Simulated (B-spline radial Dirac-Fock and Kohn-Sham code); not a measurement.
## Binding energies of Fr³⁸⁺

System: francium as Fr³⁸⁺, 1s2 2s2 2p6 3s2 3p6 3d10 4s2 4p6 4d10 4f3; nuclear rms radius 5.6951 fm (A = 223).

Level of theory: ΔSCF Dirac-Fock with Breit, self-energy and vacuum polarisation, finite nucleus, configuration average; a radial B-spline solver. Correlation and solid-state effects are left out. Energies are counted from the vacuum level.

All terms are in eV, carry their sign (relaxation lowers the binding energy) and add up to the binding energy; ⟨r⟩ is the mean radius of the orbital in the initial state.

```
  subshell  −ε (Koopmans)  relaxation    Breit      QED  binding energy  ⟨r⟩ (bohr)
    K (1s)       103362.8      -74.61  -396.01  -210.16        102682.0       0.015
   L1 (2s)        20314.4      -35.14   -48.51   -33.56         20197.2       0.061
L2 (2p1/2)        19579.2      -40.47   -79.74    -1.80         19457.2       0.050
L3 (2p3/2)        16666.9      -35.49   -44.84    -4.11         16582.4       0.060
   M1 (3s)         6220.1      -12.24    -9.93    -7.98          6190.0       0.159
M2 (3p1/2)         5890.4      -13.41   -16.38    -0.66          5859.9       0.150
M3 (3p3/2)         5214.4      -11.46    -8.80    -1.11          5193.0       0.167
M4 (3d3/2)         4690.1      -14.11    -7.39     0.56          4669.1       0.144
M5 (3d5/2)         4550.5      -13.39    -5.00     0.20          4532.3       0.149
   N1 (4s)         2553.9       -2.29    -2.84    -2.34          2546.4       0.334
N2 (4p1/2)         2405.2       -2.43    -4.57    -0.18          2398.1       0.331
N3 (4p3/2)         2207.5       -1.97    -2.37    -0.32          2202.9       0.358
N4 (4d3/2)         1967.5       -2.19    -1.84     0.15          1963.6       0.350
N5 (4d5/2)         1928.1       -2.02    -1.17     0.05          1925.0       0.358
 N6,7 (4f)         1645.9       -2.44    -0.21     0.11          1643.4       0.334
```

For the deepest level, K (1s), the Breit terms make up -0.386 % of the binding energy, QED -0.205 % and orbital relaxation -0.073 %.

Spin-orbit splittings: 2p 2874.8 eV, 3p 666.9 eV, 3d 136.8 eV, 4p 195.2 eV, 4d 38.63 eV.

Going to the tabulated ground configuration of the next ion removes an electron from N6,7 (4f), computed at 1643.4 eV. NIST lists 1670 ± 90 eV as the ionisation energy of this species (theoretical), +26.60 eV from the computed value, within the stated uncertainty.
